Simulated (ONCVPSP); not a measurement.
PBE ONCV dataset for Ho, scalar-relativistic all-electron reference.

ONCVPSP 4.0.1 was run on this input:

```
# ATOM AND REFERENCE CONFIGURATION
# atsym  z   nc   nv     iexc    psfile
  Ho 67.00    9    4        4      upf
#
#   n    l    f
    1    0    2.00
    2    0    2.00
    2    1    6.00
    3    0    2.00
    3    1    6.00
    3    2   10.00
    4    0    2.00
    4    1    6.00
    4    2   10.00
    4    3   11.00
    5    0    2.00
    5    1    6.00
    6    0    1.75
#
# PSEUDOPOTENTIAL AND OPTIMIZATION
# lmax
    3
#
#   l,   rc,      ep,       ncon, nbas, qcut
    0    1.65    0.00    4    7    9.10
    1    2.50    0.00    4    8    4.40
    2    2.00    0.28    4    7    4.00
    3    1.25    0.00    3    8   14.30
#
# LOCAL POTENTIAL
# lloc, lpopt,  rc(5),   dvloc0
    3    5    1.25    0.00
#
# VANDERBILT-KLEINMAN-BYLANDER PROJECTORs
# l, nproj, debl
    0    3    3.80
    1    2    3.60
    2    1    3.90
    3    0    2.90
#
# MODEL CORE CHARGE
# icmod, fcfact, rcfact
    1    0.20    0.00
#
# LOG DERIVATIVE ANALYSIS
# epsh1, epsh2, depsh
   -3.00    5.00    0.02
#
# OUTPUT GRID
# rlmax, drl
    6.00    0.01
#
# TEST CONFIGURATIONS
# ncnf
    4
# nvcnf
#   n    l    f
    4
    4    3   11.00
    5    0    2.00
    5    1    6.00
    6    0    2.00
#
    4
    4    3   11.00
    5    0    2.00
    5    1    6.00
    6    0    1.00
#
    4
    4    3   11.00
    5    0    2.00
    5    1    6.00
    6    0    0.00
#
    5
    4    3   11.00
    5    0    2.00
    5    1    6.00
    6    0    1.00
    5    2    1.00
#
```

Command:

```bash
oncvpsp.x < Ho.dat > Ho.out
```

Output (shortened: citation, most of the input echo, consistency checks and plot data are left out):

```
ONCVPSP  (Optimized Norm-Conservinng Vanderbilt PSeudopotential)
scalar-relativistic version 4.0.1

#   n    l    f        energy (Ha)
    1    0    2.00    -2.0396784E+03
    2    0    2.00    -3.4121108E+02
    2    1    6.00    -3.0226179E+02
    3    0    2.00    -7.6250166E+01
    3    1    6.00    -6.4350118E+01
    3    2   10.00    -4.9262503E+01
    4    0    2.00    -1.5105104E+01
    4    1    6.00    -1.1189960E+01
    4    2   10.00    -5.9040698E+00
    4    3   11.00    -1.7088587E-01
    5    0    2.00    -1.9072376E+00
    5    1    6.00    -1.0064767E+00
    6    0    1.75    -1.8417324E-01

Reference configufation results
  iterations    40
  all-electron total energy (Ha)   -1.26163080D+04

Begin loop to  construct optimized pseudo wave functions
and semi-local pseudopoentials for all angular momenta

   Wellstate for l =  0  n =  8
     eigenvalue =   3.6158
     asymptotic potential =   4.1158
     half-point radius =  3.4358

Calculating optimized projector #   1

 for l=   0

    Fraction of norm inside rc  0.825218
    Optimizing pswf for qcut=   9.10 a_B^-1,  ecut=  41.37 Ha
    Residual kinetic energy error=  1.13D-07 Ha
 ERROR pspot:  first pseudo wave function has node,          program will stop
 ERROR pspot: try changing psp parameters for this l
```

The run stopped because the optimised pseudo-wave of the first projector has a node, so the radial equation cannot be inverted for a potential.

The run took about 0.34 s on one core of a shared server CPU.
